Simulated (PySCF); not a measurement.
# Structure elucidation problem

Molecular formula: C4H13NO3Si2. Simulated spectra:

1H NMR (400 MHz, computed): δ 5.20 (s, 2H), 5.11 (s, 3H), 4.79 (s, 2H), 3.23 (s, 3H), 2.91 (s, 3H).

13C{1H} NMR (computed): δ 177.2 (C), 66.6 (CH2), 36.9 (CH3), 35.2 (CH3).

Fast rotation and ring inversion assumed for equivalent nuclei, isolated molecule, no relativistic terms, one conformer. Shieldings: GIAO PBE0/pcSseg-1; GFN2-xTB geometry; PySCF.

Chemical shifts δ = σref − σ; 1H (31.72 ppm) and 13C (186.93 ppm) against TMS, all at this level.

Q: Deduce the structure.

A: 
Rings plus π bonds: 1 (no ring in the answer). 4 carbon signals for 4 carbons: no two carbons are equivalent. Carbon types of the structure: 1 × C, 1 × CH2, 2 × CH3, leaving 5 H on heteroatoms. δC 177.2: amide carbonyl carbon; lone-pair donation from the attached heteroatom keeps it upfield of a ketone carbonyl. δC 66.6: sp3 CH2 bonded to O, α to a carbonyl; pulled downfield by the heteroatom. δC 36.9, 35.2: methyl carbon bonded to N; deshielded by the electronegative neighbour. δH 5.20: hydrogen on a silicon bonded to 2 O. δH 5.11: hydrogen on a silicon bonded to O. δH 4.79: hydrogen on an sp3 CH2 bonded to O, α to a carbonyl; its carbon carries O, an electronegative neighbour. δH 3.23, 2.91: hydrogen on a methyl carbon bonded to N; its carbon carries N, an electronegative neighbour.

Structure: SMILES CN(C)C(=O)CO[SiH2]O[SiH3].

The shifts were computed for this structure.

Rotation about the amide-type C–N bond is slow at room temperature, so the two groups on nitrogen are listed apart. Shifts are as computed. Against solution values, carbons near 30 ppm lie about +3 ppm off and those near 130 ppm about +5 ppm. Of 1309 compounds with measured shifts, 239 miss one by over three times the rms of a fit or turn the order of signals round; such compounds aren't used in these exercises. No couplings were computed; multiplicities are counted from neighbouring protons, with m where these are inequivalent, close in shift, in a saturated or five-membered ring or joined by F or P, and br s for small geminal =CH2 splittings.

Timing: the PBE0/pcSseg-1 NMR shielding run behind this (23 atoms in its input) took 2.3 min of wall time on one thread of Arm Neoverse N1, with a peak memory of 1.2 GiB. The host was shared with other jobs, which can slow a run.
